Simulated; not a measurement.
`C[SiH2][GeH2][SH]` + `C[O][SnH]([OH])[Cl]` → `C[O][SnH]([Cl])[O]C` + `[SiH3][GeH2][SH]`  (substitution at a C–Si bond)

Program: an electronic-structure code. Geometries: PBE0-D4/def2-TZVP. ΔE: electronic, gas phase. CBS: MP2 limit from def2 TZ/QZ plus the TZ coupled-cluster correction, frozen cores. Functionals use def2-TZVPP. B3LYP here is the variant with VWN-RPA as its local correlation; programs differ in this. def2 core potentials past Kr. For Ge, Sn outer-core shells are correlated without core-valence functions, which leaves a few kJ/mol of doubt a bond. Scalar relativity is left out up to krypton. Each species was taken in one conformer, which may not be the lowest.

```csv
level,ΔE (kJ/mol),difference from CCSD(T)/CBS
PBE-D4,100.3,-1.0
r2SCAN,102.4,1.1
B3LYP,94.3,-7.0
HF/def2-TZVPP,86.8,-14.5
MP2/def2-TZVPP,106.2,4.9
SCS-MP2/def2-TZVPP,98.4,-2.9
CCSD(T)/def2-TZVPP,98.4,-2.9
MP2/def2-QZVPP,107.7,6.4
SCS-MP2/def2-QZVPP,100.1,-1.2
MP2/CBS(def2),109.1,7.8
CCSD(T)/CBS,101.3,0
```

Largest T1 diagnostic among the species: 0.013.

In def2-TZVPP, CCSD(T) changes the Hartree–Fock value by +11.6 kJ/mol (the triples alone add +0.8 kJ/mol) and MP2 changes it by +19.4 kJ/mol.

CCSD(T)/CBS has its own doubt, a few kJ/mol and more with outer-core shells, so smaller differences from it don't rank the levels.

Wall-clock times of runs on species here (9 to 13 atoms): PBE-D4/def2-TZVPP single point (4 runs), 3.2 to 5.5 s each on 2 to 4 threads, plus one NVIDIA H100 GPU for one of the runs; PBE0-D4/def2-TZVP vibrational analysis, 2.8 min on 2 threads. They ran on various AMD EPYC, Arm Neoverse and Intel Xeon processors. The hosts and some GPUs were shared with other jobs. The program was a development build.
